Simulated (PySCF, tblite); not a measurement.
C4H10O4SSi.
Z-matrix (Å and degrees, GFN2-xTB geometry), rows numbered from 1:
```
C 
C   1  1.5135
C   2  1.5264  1  115.55
O   3  1.2105  2  119.54  1  -114.76
C   3  1.4653  2  116.02  1    67.98
Si  5  1.9463  3  109.35  2   101.27
S   2  1.8044  1  108.58  3   118.23
O   7  1.4349  2  109.84  1  -170.01
O   7  1.4239  2  111.32  1   -36.79
O   7  1.6160  2  101.36  1    77.96
H   1  1.0870  2  110.13  3   -63.85
H   1  1.0888  2  110.59  3    57.01
H   1  1.0879  2  109.59  3   177.33
H   2  1.0900  1  111.86  3  -125.30
H   5  1.0840  3  112.64  2   -19.38
H   5  1.0881  3  109.31  2  -142.30
H   6  1.4546  5  110.48  3    22.76
H   6  1.4540  5  110.00  3  -108.56
H   6  1.4753  5  102.46  3   137.84
H  10  0.9598  7  111.00  2   112.23
```

Computed, not measured: PBE0/pcSseg-1 in PySCF (dipole) on a GFN2-xTB geometry, gas phase.

Take the most abundant isotopes and a rigid rotor. The values belong to one conformer with, in the numbering `[CH3:1][C@@H:2]([C:3](=[O:4])[CH2:5][SiH3:6])[S:7](=[O:8])(=[O:9])[OH:10]`, C1–C2–C3–O4 -115°, C2–C3–C5–Si6 101°, C1–C2–S7–O8 -170°, C2–S7–O10–H 112°.

**Question.** What are A, B and C (MHz)?

**Answer.** Ia = 367.99, Ib = 548.87, Ic = 702.11 u·Å²; 505379 MHz·u·Å²/I gives A = 1373, B = 920.8, C = 719.8 MHz.

**Question.** Classify the top.

**Answer.** An asymmetric top; Ray's κ = -0.385.

**Question.** Is it planar, by Δ = Ic − Ia − Ib?

**Answer.** Not planar: Δ = Ic − Ia − Ib = -214.74 u·Å². For a rigid frame Δ = −2 Σ m c², so Σ m c² = 107.37 u·Å² lies off the ab plane: 16.11 from hydrogen and 91.26 from heavier atoms. The atom farthest from that plane is 1.92 Å away.

**Question.** Give the other two planar moments, Paa and Pbb, and the rms extents of the mass along the axes.

**Answer.** Paa = Σ m a² = (Ib + Ic − Ia)/2 = 441.50 and Pbb = Σ m b² = (Ia + Ic − Ib)/2 = 260.62 u·Å². With the mass M = 182.01 u, the rms extents √(P/M) along a, b and c are 1.56, 1.20, 0.77 Å.

**Question.** Give the coordinates in the principal-axis frame, origin at the centre of mass.

**Answer.** The sense of each axis is arbitrary; atoms in the order of the calculation.
| atom | mass (u) | a (Å) | b (Å) | c (Å) |
| --- | --- | --- | --- | --- |
| C1 | 12.000 | -1.253 | -1.963 | -0.983 |
| C2 | 12.000 | -0.610 | -1.232 | 0.176 |
| C3 | 12.000 | 0.915 | -1.264 | 0.210 |
| O4 | 15.995 | 1.480 | -1.838 | 1.114 |
| C5 | 12.000 | 1.598 | -0.524 | -0.855 |
| Si6 | 27.977 | 2.224 | 1.181 | -0.156 |
| S7 | 31.972 | -1.053 | 0.514 | 0.071 |
| O8 | 15.995 | -0.277 | 1.271 | 1.011 |
| O9 | 15.995 | -1.099 | 0.956 | -1.282 |
| O10 | 15.995 | -2.564 | 0.495 | 0.644 |
| H11 | 1.008 | -0.977 | -1.491 | -1.922 |
| H12 | 1.008 | -0.939 | -3.005 | -0.999 |
| H13 | 1.008 | -2.336 | -1.919 | -0.887 |
| H14 | 1.008 | -0.991 | -1.579 | 1.136 |
| H15 | 1.008 | 0.956 | -0.331 | -1.706 |
| H16 | 1.008 | 2.482 | -1.077 | -1.168 |
| H17 | 1.008 | 2.367 | 1.117 | 1.290 |
| H18 | 1.008 | 1.427 | 2.266 | -0.705 |
| H19 | 1.008 | 3.572 | 1.291 | -0.747 |
| H20 | 1.008 | -2.616 | 0.946 | 1.490 |

**Question.** Which lines would a microwave search look for?

**Answer.** The dipole components are |μa| = 2.48 D, |μb| = 1.31 D, |μc| = 0.16 D. The squared components, which scale the intensities, stand as 1.00 : 0.28 : 0.00 (a : b : c). Some lines, for components of 0.1 D or more:

```csv
type,branch,"J(Ka,Kc)",MHz,lower level (cm⁻¹)
a,Q,"5(2,3) ← 5(2,4)",1249,0.889
c,Q,"5(3,3) ← 5(2,3)",1900,0.931
b,R,"1(1,1) ← 0(0,0)",2093,0.000
b,Q,"4(3,1) ← 4(2,2)",2343,0.641
b,R,"2(0,2) ← 1(1,1)",2775,0.070
a,Q,"5(1,4) ← 5(1,5)",2788,0.780
b,Q,"3(3,1) ← 3(2,2)",2795,0.402
b,Q,"4(4,0) ← 4(3,1)",3738,0.719
b,Q,"5(4,2) ← 5(3,3)",3809,0.994
b,R,"3(1,2) ← 2(2,1)",3826,0.238
b,R,"4(1,3) ← 3(2,2)",5731,0.402
b,R,"3(2,2) ← 2(1,1)",6279,0.193
b,R,"5(0,5) ← 4(1,4)",7509,0.528
a,R,"5(0,5) ← 4(0,4)",7586,0.526
b,R,"5(1,4) ← 4(2,3)",7592,0.620
c,R,"3(3,0) ← 2(2,0)",7673,0.240
c,R,"4(1,3) ← 3(0,3)",8190,0.320
a,R,"5(4,2) ← 4(4,1)",8321,0.844
b,R,"4(3,2) ← 3(2,1)",9196,0.410
b,R,"4(4,1) ← 3(3,0)",10437,0.496
b,R,"5(2,3) ← 4(1,4)",12070,0.528
b,R,"5(4,1) ← 4(3,2)",12132,0.717
b,R,"5(5,1) ← 4(4,0)",13189,0.844
```

**Question.** Estimate the classical rotational partition function at 10 K, 50 K and 100 K.

**Answer.** Point group C1, symmetry number σ = 1; q = (√π/σ)·√((kT/h)³/(ABC)), k/h = 20836.6 MHz/K: 5590 at 10 K, 62500 at 50 K, 177000 at 100 K.

Its GFN2-xTB frequencies are all real (lowest 37 cm⁻¹). Zero-point vibration and centrifugal distortion are left out. A rigid rotor knows nothing of internal rotation, which can split or shift real lines.

Wall-clock with 20 atoms in the input: PBE0/pcSseg-1 NMR shielding in PySCF, 3.5 min, on one thread of Intel Xeon at 2.5 GHz. Time covers all that its run computed. The hosts were shared, so times are rough.
